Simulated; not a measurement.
Numerical settings for neutral astatine, [Hg] 6p5. Method: scalar-relativistic Kohn-Sham, PBE, spin-unpolarised, spherical densities, finite nucleus; Fermi nuclear charge, rms radius 5.5391 fm; computed with a radial shooting solver on a logarithmic mesh with Libxc functionals. The defaults (mesh step 0.008 in ln r, mesh end at 40 bohr or more with all orbitals vanishing there, Anderson mixing 0.5 over 9 steps, residual threshold near 1e-9 with the energy settled to 1e-9 hartree or 1e-11 of itself, here a cap of 58 iterations) give E = -22859.937 hartree and 6p at -6.669 eV in 15 iterations. Run on one thread of a shared host, so times are rough (Intel(R) Xeon(R) Platinum 8488C): 0.16 s of CPU time, 0.16 s wall, 15 iterations on 2440 mesh points. Changes against that run (0 stands for a change within the tolerance of the run):

| setting | iterations | converged | E (mhartree) | e(6p) (meV) | CPU (s) |
|---|---|---|---|---|---|
| mesh step in ln r 0.02 | 14 | yes | +0.000795 | 0 | 0.07 |
| mesh step in ln r 0.03 | 14 | yes | +0.00405 | 0 | 0.05 |
| mesh step in ln r 0.05 | 14 | yes | +0.196 | 0 | 0.04 |
| mesh end (bohr) 400 | 15 | yes | 0 | 0 | 0.17 |
| mesh end (bohr) 3 | 14 | level above zero | +3.1e+03 | +2.47e+04 | 0.13 |
| residual threshold 1e-05 | 10 | yes | 0 | -0.223 | 0.12 |
| residual threshold 0.1 | 9 | yes | +0.000695 | +0.74 | 0.12 |
| mixing 1.5 | 16 | yes | 0 | 0 | 0.18 |
| linear mixing, mixing 0.8 | 58 | no | 0 | +0.0061 | 0.62 |
| linear mixing, mixing 1 | 58 | no | +1.85e+06 | +6.68e+03 | 2.2 |
| mixing history 2 | 18 | yes | 0 | 0 | 0.19 |
| iteration cap 5 | 5 | no | +6.11 | +13.1 | 0.07 |

Settled on a wrong energy, with an occupied level pushed above zero by the early mesh end: mesh end (bohr) 3 (+3.1 hartree). Apart from these: no run marked as converged misses the energy by more than 1 mhartree. A mesh that ends early acts as a hard wall.
